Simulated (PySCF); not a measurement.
A GIAO shielding run with PySCF 2.14.0 with density-fitted response routines (density fitting, non-relativistic, gas phase) on SMILES Cc1nnc(C2CC2)s1, C$_{6}$H$_{8}$N$_{2}$S:

```
$ OMP_NUM_THREADS=1 python probes_run.py task.json out

{"job": {"kind": "nmr", "xc": "PBE0", "basis": "pcSseg-1"}, "charge": 0, "multiplicity": 1}
C      3.380520    -0.744161     0.086245
C      2.013717    -0.249605    -0.179432
N      1.661593     0.431274    -1.205547
N      0.380692     0.771934    -1.229249
C     -0.296336     0.362213    -0.216497
C     -1.715574     0.615474    -0.023940
C     -2.263861     0.814812     1.366989
C     -2.585722    -0.433946     0.622341
S      0.680653    -0.550372     0.932296
H      3.755096    -0.332753     1.022825
H      4.031013    -0.439990    -0.728861
H      3.383408    -1.830457     0.167202
H     -2.136659     1.204220    -0.828606
H     -1.567927     0.754161     2.190385
H     -3.035711     1.557037     1.497757
H     -3.582616    -0.566305     0.231849
H     -2.109283    -1.351505     0.933795
```

Hardware: 1 thread of an Arm Neoverse V2, shared host. The job also computes population analyses, field gradients, ring-centre shieldings.

(1) How large is the calculation?

(2) How long does it take, and how much memory does it need?

## Answers

(1) 74 electrons, 200 basis functions and 1047 auxiliary functions.

(2) 35 s of wall time, with 14 SCF cycles and 5 response iterations; peak memory 0.87 GiB. Times on a shared host scatter by some tens of per cent.
